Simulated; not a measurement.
Stepwise reaction of `C[SiH](O)[SiH2]O` with hydrogen fluoride, as a gas-phase model of exchange steps in deposition or etching. ΔE in kJ/mol.

Gas-phase electronic energies from the program, PBE0-D4/def2-TZVP geometries. CBS: MP2 limit from def2 TZ/QZ plus the TZ coupled-cluster correction, frozen cores. This one scheme is used for every species. Functionals use def2-TZVPP. B3LYP here is the variant with VWN-RPA as its local correlation; programs differ in this. Each species was taken in one conformer, which may not be the lowest.

```json
{"step": "2", "reaction": "`C[Si@H](O)[Si@H](O)F` + H–F → `C[SiH](O)[Si](O)(F)F` + H₂", "PBE-D4": "-138.5", "B3LYP-D4": "-147.8", "ωB97M-V": "-147.5", "CCSD(T)/CBS": "-143.6"}
```

Task: Give the row of step 1, `C[SiH](O)[SiH2]O` + H–F → `C[Si@H](O)[Si@H](O)F` + H₂. (An estimate is asked.)

Result: Computed: 
```tsv
step	reaction	PBE-D4	B3LYP-D4	ωB97M-V	CCSD(T)/CBS
1	`C[SiH](O)[SiH2]O` + H–F → `C[Si@H](O)[Si@H](O)F` + H₂	-126.9	-135.6	-135.0	-130.5
```

Task: By hand: ΔE of the 2 steps together at CCSD(T)/CBS.

Result: (-130.5) + (-143.6) = -274.1 kJ/mol, or -137.1 kJ/mol a step.

In ΔE each step is lower than the one before. All are downhill at CCSD(T)/CBS. PBE-D4 differs from CCSD(T)/CBS by 3.6 to 5.1 kJ/mol a step. Isolated molecules leave out the surface, adducts and barriers. Largest T1 diagnostic: 0.012.

Wall-clock times of runs on species here (2 to 13 atoms): B97M-V/def2-TZVPP single point (3 runs), 0.15 to 16 s each on 2 threads; PBE0-D4/def2-TZVP relaxation (5 runs), 0.15 to 71 s each on 2 to 4 threads, plus one NVIDIA H100 GPU for 2 of the runs. They ran on AMD EPYC 7R13 or Arm Neoverse V2 (where recorded). Some hosts and some GPUs were shared, and the program was a development build.
